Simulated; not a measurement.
Q: Numerical settings for the seaborgium ion Sg3+, [Rn] 5f14 6d3. Calculated with a radial shooting solver on a logarithmic mesh with Libxc functionals: scalar-relativistic Kohn-Sham, PBE, spin-polarised, spherical densities, point nucleus; open shells are filled with parallel spins first (spin-orbit coupling, left out, can overturn this in heavy ions). The defaults (mesh step 0.008 in ln r, mesh end at 40 bohr or more with all orbitals vanishing there, Anderson mixing 0.5 over 9 steps, residual threshold near 1e-9 with the energy settled to 1e-9 hartree or 1e-11 of itself, here a cap of 96 iterations) give E = -40532.405 hartree and 6d at -30.032 eV in 15 iterations. Run on one thread of a shared host, so times are rough (Arm Neoverse N1): 0.52 s of CPU time, 0.52 s wall, 15 iterations on 2546 mesh points. One setting is changed at a time: mesh step in ln r 0.08; mesh step in ln r 0.005; mesh step in ln r 0.12; mesh end (bohr) 400; mesh end (bohr) 8; residual threshold 0.1; residual threshold 0.001; mixing 0.2; linear mixing, mixing 1; linear mixing, mixing 0.05; mixing history 2; iteration cap 5. Which runs fail to converge, and which converge to a wrong energy?

A: Not converged within the cap: mesh step in ln r 0.08; mesh step in ln r 0.12; linear mixing, mixing 1; linear mixing, mixing 0.05; iteration cap 5. No run marked as converged misses the energy by more than 1 mhartree.
